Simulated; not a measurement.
Mulliken charges of CH2NOSn, SMILES `O=C=[N][SnH2]` radical from ωB97M-V/def2-TZVPP (PBE0-D4/def2-TZVP geometry).

```csv
atom,x (Å),y (Å),z (Å),charge (e)
O1,1.570,-2.130,1.227,-0.263
C2,1.069,-1.201,0.725,0.303
N3,0.609,-0.217,0.216,-0.455
Sn4,-1.069,0.526,-0.650,0.557
H5,-0.475,1.299,-2.067,-0.070
H6,-1.663,1.659,0.503,-0.071
```

Question: By hand: the dipole of these point charges (1 e Å = 4.8032 D).

Answer: Σ q r = (-0.810, 0.379, -0.454) e Å, of length 1.003 e Å = 4.82 D.

Question: How does the dipole of the full density compare? (An estimate is asked.)

Answer: Computed: (-0.558, 0.313, -0.325) e Å, 3.45 D; the point charges give 1.40 times that, at 4° from its direction.

Point charges leave out the atoms' own dipoles, such as those of lone pairs, and Mulliken's split depends on the basis, so the two needn't agree.

Wall times of runs on this molecule (6 atoms): PBE0-D4/def2-TZVPP single point, 1.5 s; PBE0-D4/def2-TZVP vibrational analysis, 40 s. They ran on 4 threads of Intel Xeon Platinum 8581C. The hosts were shared, and the program was a development build.
